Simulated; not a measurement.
`BNC(C)C` + `CBNC` → `BN(C)BC` + `CC(C)N`  (ligand exchange at a B–N bond)

Calculated with an electronic-structure code (gas phase, PBE0-D4/def2-TZVP geometries, no zero-point term in ΔE). CBS: MP2 limit from def2 TZ/QZ plus the TZ coupled-cluster correction, frozen cores. Functionals use def2-TZVPP. One conformer a species, not always the lowest.

Q: Is it downhill or uphill in electronic energy at CCSD(T)/CBS, and by how much? (Estimate.)

A: Computed: Uphill: ΔE = +12.6 kcal/mol.

Q: What do these levels give: PBE-D4, ωB97X-V, PBE, PBE0, CCSD/def2-TZVPP, MP2/CBS(def2)? (Best estimate.)

A: the program gave: PBE-D4 15.1, ωB97X-V 13.2, PBE 15.6, PBE0 14.4, CCSD/def2-TZVPP 12.8, MP2/CBS(def2) 12.2 kcal/mol.

Largest T1 diagnostic among the species: 0.011.

The D4 term adds −0.7 kcal/mol with B3LYP and −0.3 kcal/mol with PBE0; it sums over pairs of atoms, weighted by their polarisabilities, and B3LYP, whose exchange is more repulsive, gets the larger term. From PBE to PBE0 (25 % exact exchange), in def2-TZVPP and without D4, ΔE moves by −1.1 kcal/mol.

B3LYP here is the variant with VWN-RPA as its local correlation; programs differ in this.

Wall-clock times of runs on species here (12 to 15 atoms): PBE-D4/def2-TZVPP single point (4 runs), 2.1 to 3.6 s each; PBE0-D4/def2-TZVP vibrational analysis (3 runs), 1.7 to 3.1 min each. They ran on 2 to 4 threads of Arm Neoverse V1 or Arm Neoverse V2 (where recorded). Some hosts were shared, and the program was a development build.
